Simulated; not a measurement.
Hs16+, 92 electrons, occupied as [Rn] 5f6.

Method: non-relativistic Kohn-Sham, LDA (Slater exchange, Perdew-Wang correlation), spin-unpolarised, spherical densities, point nucleus; relativity is left out, which matters for an element this heavy; computed with a radial shooting solver on a logarithmic mesh with Libxc functionals.

Energy parts (hartree):
| part | energy |
|---|---|
| total | -37453.1778 |
| kinetic | 37445.1840 |
| electron-nucleus | -87635.9932 |
| Hartree | 13275.6786 |
| exchange-correlation | -538.0472 |

Orbitals (lengths in bohr, moments of r in powers of bohr; <r^-3> diverges for s and p1/2; r(max) is where P^2 peaks):
| orbital | occ. | eigenvalue (hartree) | r(max) | <r^-3> | <r> |
|---|---|---|---|---|---|
| 1s | 2 | -5161.101 | 0.009296 | - | 0.01399 |
| 2s | 2 | -936.0184 | 0.05008 | - | 0.05821 |
| 2p | 6 | -910.9571 | 0.03867 | 46390 | 0.04899 |
| 3s | 2 | -258.7690 | 0.1340 | - | 0.1431 |
| 3p | 6 | -246.0440 | 0.1251 | 10870 | 0.1352 |
| 3d | 10 | -222.1855 | 0.09682 | 2013 | 0.1164 |
| 4s | 2 | -80.67226 | 0.2861 | - | 0.2968 |
| 4p | 6 | -74.46027 | 0.2816 | 3044 | 0.2938 |
| 4d | 10 | -62.77590 | 0.2673 | 529.8 | 0.2851 |
| 4f | 14 | -46.36551 | 0.2196 | 148.7 | 0.2636 |
| 5s | 2 | -28.23841 | 0.5590 | - | 0.5745 |
| 5p | 6 | -25.52016 | 0.5675 | 886.3 | 0.5869 |
| 5d | 10 | -20.57078 | 0.5850 | 140.6 | 0.6151 |
| 5f | 6 | -14.19376 | 0.6170 | 32.00 | 0.6759 |
| 6s | 2 | -12.46156 | 1.054 | - | 1.071 |
| 6p | 6 | -11.36200 | 1.095 | 264.0 | 1.116 |

The highest occupied level is 6p at -309.18 eV. Summed over all electrons, <r^2> = 24.44 bohr^2, which gives a Langevin (diamagnetic) susceptibility term of -19.4 x 10^-6 cm^3/mol. The electron density at the nucleus is 9.134e+05 e/bohr^3. The density falls to 0.001 e/bohr^3 at r = 2.28 bohr.

Timing: the run behind this took 0.13 s (wall time) on one thread (processor not recorded).
